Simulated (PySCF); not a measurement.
# Cost of property runs on SMILES [H][In]([H])[F], FH2In

Geometry:
```json
{"atom": "In1", "x (Å)": "0.087", "y (Å)": "0.148", "z (Å)": "-0.011"}
{"atom": "H2", "x (Å)": "1.801", "y (Å)": "0.146", "z (Å)": "0.013"}
{"atom": "H3", "x (Å)": "-1.179", "y (Å)": "1.304", "z (Å)": "-0.039"}
{"atom": "F4", "x (Å)": "-0.626", "y (Å)": "-1.688", "z (Å)": "0.007"}
```

Runs (PySCF with density-fitted X2C routines, SCF included, shared hosts):
```json
{"run": "1", "property": "NMR shieldings", "level": "PBE0/pcJ-1 (dyall-v2z on In), spin–orbit X2C", "basis functions": "168", "hardware": "1 thread of an Arm Neoverse V2, shared host"}
{"run": "2", "property": "NMR shieldings", "level": "PBE0/pcJ-1 (dyall-v2z on In), non-relativistic", "basis functions": "168", "hardware": "1 thread of an Arm Neoverse V2, shared host"}
{"run": "3", "property": "NMR shieldings", "level": "PBE0/pcJ-1 (dyall-v2z on In), scalar X2C", "basis functions": "168", "hardware": "1 thread of an Arm Neoverse V2, shared host"}
{"run": "4", "property": "spin–spin couplings from atom 1", "level": "PBE0/pcJ-1 (dyall-v2z on In), spin–orbit X2C", "basis functions": "168", "hardware": "1 thread of an Arm Neoverse V2, shared host"}
{"run": "5", "property": "spin–spin couplings from atom 1", "level": "PBE0/pcJ-1 (dyall-v2z on In), non-relativistic", "basis functions": "168", "hardware": "1 thread of an Arm Neoverse V2, shared host"}
{"run": "6", "property": "core binding energies (1 hole)", "level": "PBE0/pcJ-1 (dyall-v2z on In), spin–orbit X2C", "basis functions": "168", "hardware": "1 thread of an Arm Neoverse V2, shared host"}
```

Task: Roughly how long does each take and how much memory does it need?

Result: 
```tsv
run	wall time	peak memory (GiB)	scalar SCF cycles	cycles in spinor form
1	31 s	0.91	12	8
2	8 s	0.73	12	0
3	8.7 s	0.74	12	0
4	24 s	0.59	12	8
5	16 s	0.53	12	3
6	17 s	0.68	12	16
```

Times from shared hosts are rough. Couplings, EPR and core holes use the spinor form of the SCF at every level.
